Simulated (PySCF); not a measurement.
## Vertical excitation energies

Compound: C₃H₁₀OSi₃.
Structure used (GFN2-xTB), in Å, numbered top down from 1:
```xyz
17
C3H10OSi3 angstrom
C     -1.075   -1.925    1.321
C     -0.567   -1.139    0.372
C     -0.531   -1.585   -1.010
O     -0.079   -0.900   -1.900
Si     0.172    0.605    0.559
Si     2.423    0.474   -0.002
Si    -1.194    2.074   -0.615
H     -1.110   -1.613    2.351
H     -1.472   -2.908    1.105
H     -0.942   -2.592   -1.221
H      0.023    0.828    2.020
H      3.117    1.698    0.412
H      2.645    0.316   -1.436
H      3.120   -0.635    0.664
H     -0.862    3.459   -0.263
H     -2.621    1.905   -0.307
H     -1.053    1.949   -2.063
```

Method used: TDDFT PBE0/def2-SVPD, vertical, gas phase, core orbitals frozen in the response in PySCF. GFN2-xTB frequencies show an imaginary mode (40i cm⁻¹), so this geometry is no minimum at that level.

```json
{"state": "S1", "E (eV)": "3.64", "E (kJ/mol)": "351", "λ (nm)": "341.0", "f": "0.0009", "symmetry": "–", "main configurations (H = HOMO, L = LUMO)": "H→L (95%)"}
{"state": "S2", "E (eV)": "4.86", "E (kJ/mol)": "469", "λ (nm)": "254.9", "f": "0.061", "symmetry": "A′", "main configurations (H = HOMO, L = LUMO)": "H-1→L (93%)"}
{"state": "S3", "E (eV)": "5.28", "E (kJ/mol)": "509", "λ (nm)": "235.0", "f": "0.0023", "symmetry": "A″", "main configurations (H = HOMO, L = LUMO)": "H-2→L (71%), H-4→L (20%)"}
{"state": "S4", "E (eV)": "5.72", "E (kJ/mol)": "552", "λ (nm)": "216.7", "f": "0.0001", "symmetry": "–", "main configurations (H = HOMO, L = LUMO)": "H-4→L (66%), H-2→L (26%)"}
{"state": "S5", "E (eV)": "6.20", "E (kJ/mol)": "598", "λ (nm)": "200.1", "f": "0.138", "symmetry": "A′", "main configurations (H = HOMO, L = LUMO)": "H-3→L (80%)"}
{"state": "S6", "E (eV)": "6.30", "E (kJ/mol)": "608", "λ (nm)": "196.7", "f": "0.0088", "symmetry": "A′", "main configurations (H = HOMO, L = LUMO)": "H→L+1 (95%)"}
{"state": "S7", "E (eV)": "6.38", "E (kJ/mol)": "615", "λ (nm)": "194.4", "f": "0.043", "symmetry": "A″", "main configurations (H = HOMO, L = LUMO)": "H→L+2 (46%), H-1→L+1 (41%)"}
{"state": "S8", "E (eV)": "6.49", "E (kJ/mol)": "626", "λ (nm)": "191.0", "f": "0.095", "symmetry": "A″", "main configurations (H = HOMO, L = LUMO)": "H-1→L+1 (49%), H→L+2 (34%)"}
```

Triplets (Tamm–Dancoff): T1 3.13 eV, H→L (90%); T2 3.44 eV, H-1→L (58%), H-3→L (35%); T3 4.95 eV, H-3→L (54%), H-1→L (37%).

The lowest singlet comes at 341 nm (351 kJ/mol) in the ultraviolet; it is very weak; its leading configuration is HOMO→LUMO (95%). The strongest level in the table is S5 at 6.20 eV (200 nm, f = 0.138). Löwdin shares by element: HOMO oxygen 48%, carbon 25% or more, hydrogen 8% or more (atoms not listed hold the other 18%); LUMO carbon 66%, oxygen 22%. Weighted by f, the mean energy of these states is 6.06 eV. Orbital energies (eV): HOMO-3 -9.02, HOMO-2 -8.79, HOMO-1 -7.92, HOMO -7.78, LUMO -2.24, LUMO+1 -0.46, LUMO+2 0.11. The listed states span 2.86 eV, and the widest gap between neighbours is 1.23 eV (S1 to S2). No computed singlet lies in the visible range (380 to 750 nm); the lowest, at 341 nm, stands 0.37 eV above its violet end (3.26 eV); a Tamm–Dancoff triplet lies at 396 nm, without intensity as long as spin–orbit coupling is left out. Symmetry labels in Cs follow from the direction of the transition dipole and are given only for states with f of 0.002 or more. Singlets were solved by full linear response, triplets in the Tamm–Dancoff approximation.

Hardware: Intel Xeon at 2.50 GHz, one thread, shared host. Cost: 2.2 min wall, 1.8 min CPU, 0.90 GiB resident at most.

One conformer stands for the species.
